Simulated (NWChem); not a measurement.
```json
[
 {"": "A", "SMILES": "[Cl][Ta]([OH])(=[NH])[OH]", "formula": "TaNH3O2Cl", "geometry optimised at": "PBE-D3(BJ)/def2-SVP"},
 {"": "B", "SMILES": "[NH2][Ta]([NH2])(=[O])[F]", "formula": "TaN2H4OF", "geometry optimised at": "PBE0/def2-SVP"},
 {"": "C", "SMILES": "[Cl][Hf]([Cl])([F])[Cl]", "formula": "HfCl3F", "geometry optimised at": "PBE0/def2-SVP"},
 {"": "D", "SMILES": "[NH2][HfH3]", "formula": "HfNH5", "geometry optimised at": "PBE0/def2-SVP"}
]
```

**Question.** Rank by dipole moment, lowest first, as NWChem gives it at TPSS/def2-SVP; def2 core potentials past Kr. Flexible species stand in one conformer each, which need not be the lowest.

**Answer.** C (0.06 D), D (2.47 D), A (3.27 D), B (4.25 D)
